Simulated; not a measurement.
The numbers below are computed, except where a source is named.
Spin polarisation of the 5f10 shell in the californium ion Cf+. Start: [Rn] 5f(up 5, down 5) 7s(up 0.5, down 0.5); electrons of 5f are moved from spin down to spin up, other shells keep equal spins. Code: a radial shooting solver on a logarithmic mesh with Libxc functionals. Model: scalar-relativistic Kohn-Sham, r2SCAN, spin-polarised, spherical densities, finite nucleus; meta-GGA in the generalised Kohn-Sham scheme; Fermi nuclear charge, rms radius of each element as measured or else 0.836 A^(1/3) + 0.57 fm.

moment (Bohr magnetons),E - E(0) (eV),e(5f up) (eV),e(5f down) (eV),7s down minus up (eV),6p down minus up (eV)
0,0.000,-10.688,-10.688,0.000,0.000
1,-0.189,-11.053,-10.299,0.065,0.406
2,-0.755,-11.394,-9.884,0.131,0.814
3,-1.699,-11.710,-9.444,0.198,1.224
4,-3.022,-12.000,-8.976,0.266,1.637

At moment 4 the spin-polarisation energy is -3.022 eV and the 5f exchange splitting 3.024 eV, that is 0.756 eV per Bohr magneton; E = -I m^2/4 would give I = 0.756 eV.

Timing: 5 timed runs behind this took 0.28 to 0.29 s of wall time each (median 0.28 s), on one thread (processor not recorded).
